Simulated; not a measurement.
Cm+, configuration [Hg] 5f7 6p5 7s2 6f1 (not the ground configuration). Calculated with a radial shooting solver on a logarithmic mesh with Libxc functionals: Dirac Kohn-Sham, PBEsol, spin-unpolarised, spherical densities, point nucleus; open shells are shared between the two j in proportion to 2j + 1.

Spin-orbit splittings of the eigenvalues, e(l+1/2) - e(l-1/2), with zeta = 2 splitting/(2l+1) and mean radii in bohr:

shell  occ.  splitting (eV)  zeta (eV)  <r> j=l-1/2  <r> j=l+1/2
2p        6            4742       3161      0.04254      0.05334
3p        6            1105      736.7       0.1292       0.1486
3d       10           218.4      87.36       0.1278       0.1334
4p        6           294.4      196.3       0.2962       0.3338
4d       10           53.27      21.31       0.3288       0.3398
4f       14           14.38      4.110       0.3250       0.3304
5p        6           73.47      48.98       0.6350       0.7149
5d       10           10.96      4.383       0.7895       0.8171
5f        7           1.453     0.4152        1.173        1.203
6p        5           12.55      8.364        1.477        1.704
6f        1         0.01453   0.004152        7.581        7.645

Cost: the run behind this took 0.27 s of wall time on one thread (processor not recorded).
